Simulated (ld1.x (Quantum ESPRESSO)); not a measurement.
**PBE TM dataset for Yb, fully relativistic all-electron reference.**

ld1.x (Quantum ESPRESSO) 7.5 input, shortened:

```
&input
   title='Yb', zed=70., rel=2, dft='PBE', iswitch=3,
   config='[Xe] 4f14 5d0 6s2 6p0', rel_dist='average'
 /
 &inputp
   pseudotype=2, tm=.true., lloc=-2, rcloc=3.25,
   nlcc=.false.
 /
4
6S  1  0   2.00   0.00  2.55  2.55  0.0
6P  2  1   0.00   0.00  4.20  4.20  0.0
5D  3  2   0.00   0.00  3.90  3.90  0.0
4F  4  3  14.00   0.00  1.00  1.00  0.0
 &test
   configts(1)='4f14 5d0 6s2 6p0'
 /
```

Open shells are filled in proportion to 2j + 1 (rel_dist='average').

All-electron outer shells of the reference configuration (PBE, scalar-relativistic, ld1.x):

```json
{"shell": "5s", "level (eV)": "-54.92", "outermost node (bohr)": "0.58", "outermost maximum (bohr)": "1.07"}
{"shell": "5p", "level (eV)": "-27.42", "outermost node (bohr)": "0.62", "outermost maximum (bohr)": "1.24"}
{"shell": "6s", "level (eV)": "-3.92", "outermost node (bohr)": "1.47", "outermost maximum (bohr)": "3.28"}
{"shell": "4f", "level (eV)": "-3.01", "outermost node (bohr)": "–", "outermost maximum (bohr)": "0.49"}
{"shell": "6p", "level (eV)": "-1.11", "outermost node (bohr)": "1.81", "outermost maximum (bohr)": "4.66"}
{"shell": "5d", "level (eV)": "-0.67", "outermost node (bohr)": "0.70", "outermost maximum (bohr)": "2.12"}
```

Problem. Does the generator finish with these settings?

Solution. Yes, a potential is produced.

Problem. Estimate the cutoffs (Ry, on a coarse ladder) from which the occupation-weighted sum of valence levels, in a spherical-Bessel basis at the reference potential, stays within 10 and 1 mRy of its value at 400 Ry.

Solution. over 300 Ry and over 300 Ry.

Problem. What does a ghost test show?

Solution. No extra level below or beside the all-electron valence levels (s, p1/2, p3/2, d3/2, d5/2, f5/2, f7/2 tested). The logarithmic derivative shows an extra or strongly shifted pseudo pole above the reference energy (s near 1.56 Ry).

Problem. Which valence shell sets the plane-wave cutoff?

Solution. 4f: its level needs over 300 Ry to come within 1 mRy, against 12 Ry for 6s.

Its largest configuration-test error is -1448 meV (4f13 5d1 6s1 6p0), which is poor. 6 of 7 tests not solved or not reliable. Not counted: 4f13 5d0 6s0 6p0 (solver errors, printed error -1.5 eV); 4f13 5d1 6s2 6p0 (solver errors, printed error -3132 eV).

Timing: the calculation behind this took 5.4 s on one thread (processor not recorded).
